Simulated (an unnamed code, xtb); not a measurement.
**Ranking isomers of C5H7NSi2**

11 gas-phase structures of C5H7NSi2, from a drawn sample of its isomers (lower ones may exist). Each was relaxed with GFN2-xTB:

A. `N#CC1=CC([SiH3])=C[SiH2]1`, a singlet
B. `N#CC1=C([SiH3])[SiH2]C=C1`, a singlet
C. `N#CC1=C[SiH2]C([SiH3])=C1`, a singlet
D. `N#CC1=CC=C([SiH3])[SiH2]1`, a singlet
E. `N#CC1=C[SiH2]C=C1[SiH3]`, a singlet
F. `N#C[SiH]1C=CC([SiH3])=C1`, a singlet
G. `N#CC1=CC=C[SiH]1[SiH3]`, a singlet
H. `N#C[SiH]1C=CC=C1[SiH3]`, a singlet
I. `N#CC1=C([SiH3])C=C[SiH2]1`, a singlet
J. `N#CC1=C[SiH]([SiH3])C=C1`, a singlet
K. `N#C[Si]1([SiH3])C=CC=C1`, a singlet

Question: Make a reasoned guess at their ranking by r2SCAN-D4/def2-SVP single-point energy.

Answer: Calculated order at r2SCAN-D4/def2-SVP: H (0.0), K (3.6), G (12.9), D (13.0), F (15.8), C (28.2), A (28.3), I (28.7), J (28.8), B (29.9), E (41.4) kJ/mol. Less than 1 kcal/mol parts H and K; G and D; D and F; C and A; A and I; I and J; J and B, so the order within those pairs means little.

Energies above the lowest of each column, in kJ/mol; the last columns are at B3LYP-D3(BJ)/def2-SVP geometries and were run for some of them only (a dash: not run or not comparable):

| structure | GFN2-xTB | HF/STO-3G | r2SCAN-D4/def2-SVP | B3LYP-D3(BJ)/def2-SVP | CCSD(T)/def2-SVP + ΔMP2/def2-TZVPP |
| --- | --- | --- | --- | --- | --- |
| H | 73.0 | 10.0 | 0.0 | 0.0 | 0.0 |
| K | 99.4 | 0.0 | 3.6 | 2.8 | 6.5 |
| G | 27.7 | 45.6 | 12.9 | 16.0 | 39.4 |
| D | 0.0 | 52.9 | 13.0 | 16.0 | 35.4 |
| F | 77.3 | 14.1 | 15.8 | 14.4 | 13.8 |
| C | 17.4 | 59.3 | 28.2 | 29.8 | 43.4 |
| A | 3.6 | 56.9 | 28.3 | – | – |
| I | 1.5 | 56.8 | 28.7 | – | – |
| J | 45.5 | 51.3 | 28.8 | – | – |
| B | 15.3 | 61.9 | 29.9 | – | – |
| E | 18.3 | 64.5 | 41.4 | – | – |

CCSD(T)/def2-SVP + ΔMP2/def2-TZVPP puts H lowest of those it was run on; GFN2-xTB picks D, HF/STO-3G picks K. CCSD(T)/def2-SVP + ΔMP2/def2-TZVPP orders those it was run on as H (0.0), K (6.5), F (13.8), D (35.4), G (39.4), C (43.4) kJ/mol. Less than 1 kcal/mol parts D and G; G and C, so the order within those pairs means little. Frequencies (GFN2-xTB) were run for C, D, F, G, H, K alone. The ΔMP2 step shifts differences by up to 13.7 kJ/mol, which makes them less sure. ΔMP2 is the change of the MP2 energy from the smaller to the larger basis.

Over these structures GFN2-xTB departs from r2SCAN-D4/def2-SVP by 35.3 kJ/mol on average once a common shift is removed. The r2SCAN-D4/def2-SVP energy: about 2.9 s on a shared host (unnamed code).

Hardware used for the timed runs behind this: 2 threads of Intel Xeon at 2.7 GHz. The machines were shared, and the unnamed code was a development build.
